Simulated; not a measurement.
Geometry (Å), basis def2-TZVP:
```xyz
7

O      0.00000     0.00000     0.00000
B     -1.16476    -0.65077     0.00373
H     -1.67658    -0.90969    -1.04265
H     -1.64843    -0.94805     1.05330
B      1.16476     0.65077    -0.00373
H      1.15141     1.84377     0.01828
H      2.17360     0.01397    -0.02894
```

Output of a run of the program:

```
Functional definition: wB97X-V
integrals: 0.04 GiB planned
665 factors; their error is unknown
integrals: 0.07 GiB planned
228 factors; integrals over basis functions are off by at most 1.7e-6 eV
mean field: 0.43 GiB planned
mean field evaluation 1: about -3463.5020 eV, gradient 4.2e1 eV
mean field evaluation 2: about -3462.5973 eV, gradient 5.0e1 eV
mean field evaluation 4: about -3466.3454 eV, gradient 4.3e-1 eV
mean field evaluation 8: about -3466.3483 eV, gradient 6.1e-3 eV
mean field -3466.34831981 eV, -127.3859511778 hartree, gradient 3.9e-5 eV, S^2 0.000000; 0 other end points of the search recorded, 0 dependent functions left out
the calculation of the forces begins
reference -3466.34831765 eV, -127.3859510984 hartree; 11, 11 occupied and 106, 106 virtual orbitals, 665 factors
relax step   1: F+E_penalty+E_count = -3466.34831981 eV  Δ(F+E_penalty+E_count) = +0.000e0 eV  max|allowed force component| = 1.259e-1 eV/Å  Δτ_max = 0.0000 Å  (26 SCF iters, accepted)
these checks for a lower state are left out or cut short: starts, cluster_reference, orbital_swaps, neighbouring_geometries, increment
integrals: 0.04 GiB planned
665 factors; their error is unknown
integrals: 0.07 GiB planned
228 factors; integrals over basis functions are off by at most 1.7e-6 eV
mean field: 0.43 GiB planned
mean field evaluation 16: about -3466.3483 eV, gradient 2.9e-4 eV
mean field -3466.35056051 eV, -127.3860335218 hartree, gradient 1.0e-5 eV, S^2 0.000000; 0 other end points of the search recorded, 0 dependent functions left out
the calculation of the forces begins
reference -3466.35055834 eV, -127.3860334423 hartree; 11, 11 occupied and 106, 106 virtual orbitals, 665 factors
relax step   2: F+E_penalty+E_count = -3466.35056051 eV  Δ(F+E_penalty+E_count) = -2.241e-3 eV  max|allowed force component| = 5.541e-2 eV/Å  Δτ_max = 0.0054 Å  (32 SCF iters, accepted)
these checks for a lower state are left out or cut short: starts, cluster_reference, orbital_swaps, neighbouring_geometries, increment
integrals: 0.04 GiB planned
665 factors; their error is unknown
integrals: 0.07 GiB planned
228 factors; integrals over basis functions are off by at most 1.7e-6 eV
mean field: 0.43 GiB planned
mean field -3466.35080999 eV, -127.3860426902 hartree, gradient 1.1e-5 eV, S^2 0.000000; 0 other end points of the search recorded, 0 dependent functions left out
the calculation of the forces begins
reference -3466.35080783 eV, -127.3860426107 hartree; 11, 11 occupied and 106, 106 virtual orbitals, 665 factors
relax step   3: F+E_penalty+E_count = -3466.35080999 eV  Δ(F+E_penalty+E_count) = -2.495e-4 eV  max|allowed force component| = 4.994e-3 eV/Å  Δτ_max = 0.0022 Å  (24 SCF iters, accepted)
these checks for a lower state are left out or cut short: starts, cluster_reference, orbital_swaps, neighbouring_geometries, increment
integrals: 0.04 GiB planned
665 factors; their error is unknown
integrals: 0.07 GiB planned
228 factors; integrals over basis functions are off by at most 1.7e-6 eV
mean field: 0.43 GiB planned
mean field evaluation 32: about -3466.3508 eV, gradient 2.5e-5 eV
mean field -3466.35081103 eV, -127.3860427285 hartree, gradient 2.5e-5 eV, S^2 0.000000; 0 other end points of the search recorded, 0 dependent functions left out
the calculation of the forces begins
reference -3466.35080887 eV, -127.3860426490 hartree; 11, 11 occupied and 106, 106 virtual orbitals, 665 factors
relax step   4: F+E_penalty+E_count = -3466.35081103 eV  Δ(F+E_penalty+E_count) = -1.041e-6 eV  max|allowed force component| = 1.058e-3 eV/Å  Δτ_max = 0.0002 Å  (19 SCF iters, accepted)
integrals: 0.04 GiB planned
665 factors; their error is unknown
integrals: 0.07 GiB planned
228 factors; integrals over basis functions are off by at most 1.7e-6 eV
mean field: 0.43 GiB planned
mean field -3466.35081103 eV, -127.3860427285 hartree, gradient 4.9e-5 eV, S^2 0.000000; 1 other end points of the search recorded, 0 dependent functions left out
the calculation of the forces begins
reference -3466.35080887 eV, -127.3860426490 hartree; 11, 11 occupied and 106, 106 virtual orbitals, 665 factors
Total energy: -3466.35080887 eV, -127.3860426490 hartree
Atom 0 at     0.000000     0.000000    -0.000000 Å, force    -0.000000    -0.000000    -0.000000 eV/Å
Atom 1 at    -1.169122    -0.653210     0.003746 Å, force    -0.001058    -0.000591     0.000003 eV/Å
Atom 2 at    -1.681133    -0.912093    -1.048214 Å, force     0.000501     0.000276     0.000138 eV/Å
Atom 3 at    -1.652835    -0.950657     1.058897 Å, force     0.000497     0.000281    -0.000142 eV/Å
Atom 4 at     1.169122     0.653210    -0.003746 Å, force     0.001058     0.000591    -0.000003 eV/Å
Atom 5 at     1.153166     1.851147     0.018393 Å, force    -0.000430    -0.000401    -0.000002 eV/Å
Atom 6 at     2.180801     0.011604    -0.029075 Å, force    -0.000567    -0.000156     0.000005 eV/Å
Dipole moment:    -0.000000    -0.000000     0.000000 e Å
```

### Question
Write an input that produces this run.

### Answer
This is not unique; one that fits is 
Input:
```yaml
crystal:
  periodic: [false, false, false]
  atoms:
    - {symbol: O, position_ang: [0.00000000, 0.00000000, 0.00000000]}
    - {symbol: B, position_ang: [-1.16475675, -0.65077146, 0.00373208]}
    - {symbol: H, position_ang: [-1.67657657, -0.90969153, -1.04264628]}
    - {symbol: H, position_ang: [-1.64842851, -0.94805122, 1.05330018]}
    - {symbol: B, position_ang: [1.16475675, 0.65077146, -0.00373208]}
    - {symbol: H, position_ang: [1.15140749, 1.84376938, 0.01828126]}
    - {symbol: H, position_ang: [2.17359758, 0.01397338, -0.02893516]}
basis:
  gaussian:
    orbitals: def2-TZVP
hamiltonian:
  xc: {name: wB97X-V}
relax: {f_tol: 0.003, max_steps: 100}
```
